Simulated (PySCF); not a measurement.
Finite-field polarisability of At⁻ (astatine, charge -1)

[Rn], closed-shell 1S. Calculation: PySCF 2.14, in aug-cc-pVQZ-DK3 (10s9p7d4f2g, 118 functions); scalar relativity by spin-free X2C-1e. Frozen: [Xe] 4f14 5d10. Energy changes in a uniform field (μhartree):

| axis | F (au) | HF | MP2 | CCSD | CCSD(T) |
| --- | --- | --- | --- | --- | --- |
| x | 0.0017 | -105.053 | -112.829 | -110.665 | -113.073 |
| x | 0.0034 | -420.573 | -451.764 | -443.095 | -452.762 |

(1) Derive α along x at CCSD(T) from the two fields.

(2) And the mean polarisability at each level?

The polarisability of an anion needs two sets of diffuse s and p functions; this basis lacks them, so these values show the method and not the converged property.

## Answers

(1) With ΔE = −αF²/2 − γF⁴/24, α = −(16 ΔE(F) − ΔE(2F))/(6F²) = 78.22 bohr³.

(2) HF 72.68, MP2 78.06, CCSD 76.56, CCSD(T) 78.22 bohr³.
